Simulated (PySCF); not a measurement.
# Computed properties of Si(Cl)3(vinyl) (C2H3Cl3Si), SMILES [Si](Cl)(C=C)(Cl)Cl

Si(Cl)3(vinyl) (C2H3Cl3Si), SMILES C(=C)[Si](Cl)(Cl)Cl. The structure is a stationary point at TPSSh-D3(BJ)/def2-SVP. The values are those of a single conformer. All values are computed for the isolated molecule unless a solvent is named; none is compared with measurement here.

**Structure.** The optimised structure has Cs symmetry. All 21 harmonic modes at TPSSh-D3(BJ)/def2-SVP (PySCF) are real, so it is a minimum. With heavy atoms numbered as in [CH2:1]=[CH:2][Si:3]([Cl:4])([Cl:5])[Cl:6], the shortest bond between them is C1–C2 at 1.342 Å and the longest Si3–Cl4 at 2.059 Å.

**Vibrations.** The strongest infrared lines (harmonic, unscaled, degenerate partners summed) lie at 625 cm⁻¹ (228 km/mol, Si 59 %, Cl 20 %, H 12 %, C 9 %), 614 cm⁻¹ (181 km/mol, Si 69 %, Cl 29 %), 738 cm⁻¹ (109 km/mol, Si 44 %, C 38 %, H 16 %). The softest mode is at 74 cm⁻¹ and the zero-point energy is 30.3 kcal/mol.

**Electronic structure.** CAM-B3LYP/def2-TZVP (PySCF) places the frontier levels at -9.93 and -0.13 eV, a gap of 9.80 eV, and gives a dipole moment of 2.27 D and a mean polarisability of 80.5 bohr³. PBE/def2-TZVP (PySCF) at the same geometry gives -7.43 and -2.28 eV, so its gap is 4.65 eV narrower. An orbital gap is neither the optical nor the fundamental gap.

**Excitations.** TDDFT-ωB97X/def2-SVPD (PySCF) has S1 at 6.94 eV (179 nm, f = 0.004, weak); the most intense of the 6 singlets computed lies at 7.15 eV (f = 0.44). T1 (TDA) is at 4.23 eV. Four states of this run did not converge fully, so its energies and intensities are provisional. TDDFT-PBE/def2-SVPD (PySCF) puts S1 at 5.53 eV. No vertical singlet excitation falls in the visible range (under 3.1 eV).

**NMR.** GIAO shifts at PBE0/pcSseg-1 (PySCF) (non-relativistic, atoms alike by connectivity averaged): ¹³C from 141.9 to 151.8 ppm against TMS; ¹H from 6.5 to 6.8 ppm against TMS; ²⁹Si at 27.3 ppm against TMS. Without spin–orbit terms, shifts of atoms bonded to Cl or Br come out too high.

**Solvation.** SMD-ωB97X/def2-SVP (PySCF) gives 0.6 kcal/mol in water, -4.8 kcal/mol in chloroform, -3.7 kcal/mol in N,N-dimethylformamide (1 M in both phases, gas-phase geometry); of these solvents chloroform holds the molecule best.
